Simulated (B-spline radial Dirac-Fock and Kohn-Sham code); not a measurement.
**Ionisation of each subshell: S⁶⁺**

System: S⁶⁺ in the configuration [He] 2s2 2p6, inside a Watson sphere of charge -6 and radius 2.4 Å (a model of the Madelung potential; inside it an electron's potential energy is raised by 36.0 eV); nuclear rms radius 3.2611 fm (A = 32).

The computed values come from a B-spline atomic structure program: ΔSCF Dirac-Fock with Breit, self-energy and vacuum polarisation, finite nucleus, configuration average. The model has no electron correlation. Energies are counted from the vacuum level.

All terms are in eV, carry their sign (relaxation lowers the binding energy) and add up to the binding energy; ⟨r⟩ is the mean radius of the orbital in the initial state.

```
subshell  −ε (Koopmans)  relaxation  Gaunt  retardation  self-energy  vacuum polarisation  binding energy  ⟨r⟩ (bohr)
      1s         2582.5      -20.90  -1.66         0.07        -0.72                 0.05          2559.3       0.097
      2s          310.7       -2.35  -0.08         0.00        -0.06                 0.00           308.2       0.471
   2p1/2          247.9       -3.12  -0.15         0.02         0.01                 0.00           244.6       0.434
   2p3/2          246.5       -3.07  -0.09         0.02         0.01                 0.00           243.4       0.436
```

For the deepest level, K (1s), the Breit terms make up -0.062 % of the binding energy, QED -0.026 % and orbital relaxation -0.817 %.

Spin-orbit splittings: 2p 1.24 eV.
